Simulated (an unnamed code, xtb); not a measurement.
**Ranking isomers of CBClO**

3 gas-phase structures of CBClO, found in a search over its isomers (lower ones may exist). Each was relaxed with GFN2-xTB:

A. the triplet with the links of `O=C=BCl`
B. `O=[B-]=[C+]Cl`, a singlet
C. `Cl[B-]1=[C+]O1`, a singlet

Question: Which do you expect lowest at r2SCAN-D4/def2-SVP, and how would the others follow?

Answer: Calculated order at r2SCAN-D4/def2-SVP: A (0.0), C (24.2), B (35.1) kcal/mol.

Energies above the lowest of each column, in kcal/mol (a dash: not run or not comparable):

```json
{"structure": "A", "GFN2-xTB": "–", "HF/STO-3G": "0.0", "r2SCAN-D4/def2-SVP": "0.0"}
{"structure": "C", "GFN2-xTB": "7.2", "HF/STO-3G": "5.8", "r2SCAN-D4/def2-SVP": "24.2"}
{"structure": "B", "GFN2-xTB": "0.0", "HF/STO-3G": "34.7", "r2SCAN-D4/def2-SVP": "35.1"}
```

Every level run on A puts it lowest or level with the lowest. Frequencies (B3LYP-D4/def2-TZVP) were run for A alone. GFN2-xTB has no spin polarisation and isn't compared across spin states. Open shells are spin-unrestricted.

Programs: unnamed code, xtb 6.7.1.

Wall-clock times with 4 atoms in the input: unnamed code (9 runs), 0.08 to 42 s each. They ran on 2 threads of Arm Neoverse V1. The times give a sense of scale. The hosts were shared with other jobs. The unnamed code was a development build.
